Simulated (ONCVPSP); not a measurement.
# Pseudopotential generation for At (Z = 85): ONCV, PBE, fully relativistic.

| Property | Result |
| --- | --- |
| Element | At |
| Generator | ONCVPSP 4.0.1 |
| Type | optimised norm-conserving Vanderbilt (ONCV) |
| Functional | PBE |
| Relativity | fully relativistic |
| Frozen core | [Kr] 4d10 4f14 |
| Valence charge | 25 |
| Reference configuration | 5s2 5p6 5d10 6s1.5 6p5.5 |
| Partial waves | 5s+6s: rc 1.05 bohr, ncon 3, nbas 7, qcut 13.2 1/bohr, 2 projectors; 5p+6p: rc 1.30 bohr, ncon 4, nbas 7, qcut 10.2 1/bohr, 2 projectors; 5d: rc 1.80 bohr, ncon 4, nbas 8, qcut 8.6 1/bohr, 2 projectors, debl 1.5 Ha |
| Local potential | polynomial inside 0.70 bohr (lpopt 5, dvloc0 1 Ha) |
| Core correction | Teter function, fcfact 4.75, rcfact 1.35 |

Open shells are filled in proportion to 2j + 1.

All-electron outer shells of the reference configuration (PBE, scalar-relativistic, ld1.x):

| shell | level (eV) | outermost node (bohr) | outermost maximum (bohr) |
| --- | --- | --- | --- |
| 4d | -489.55 | 0.18 | 0.37 |
| 4f | -195.36 | – | 0.33 |
| 5s | -187.38 | 0.43 | 0.74 |
| 5p | -117.67 | 0.46 | 0.82 |
| 5d | -40.40 | 0.49 | 0.97 |
| 6s | -19.85 | 0.93 | 1.70 |
| 6p | -6.98 | 1.07 | 2.16 |

Task: Does the generator finish with these settings?

Result: No. ONCVPSP 4.0.1 stopped with "ERROR pspot: first pseudo wave function has node, program will stop": the optimised pseudo-wave of the first projector has a node, so the radial equation cannot be inverted for a potential. It happened in the s channel.

Timing: the ONCVPSP run behind this lasted 0.23 s of wall time on one thread (processor not recorded).
